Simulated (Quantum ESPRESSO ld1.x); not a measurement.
Fr76+, 11 electrons, occupied as [Ne] 3s1. Method: non-relativistic Kohn-Sham, LDA (Slater exchange, VWN5 correlation), spin-unpolarised, spherical densities, point nucleus; relativity is left out, which matters for an element this heavy; computed with ld1.x of Quantum ESPRESSO 7.5.

Unscreened Slater integrals over Kohn-Sham orbitals (hartree).

integral,value
"F0(3s,3s)",5.3915
"F0(3s,2p)",7.0515
"G1(3s,2p)",0.75563
"F0(3s,2s)",6.8544
"G0(3s,2s)",0.59737
"F0(3s,1s)",8.0642
"G0(3s,1s)",0.44162
"F0(2p,2p)",15.016
"F2(2p,2p)",7.2247
"F0(2p,2s)",13.494
"G1(2p,2s)",7.4500
"F0(2p,1s)",20.196
"G1(2p,1s)",4.0267
"F0(2s,2s)",12.563
"F0(2s,1s)",17.556
"G0(2s,1s)",1.7728
"F0(1s,1s)",53.963

Run time: the calculation behind this took 0.99 s on one thread (processor not recorded).
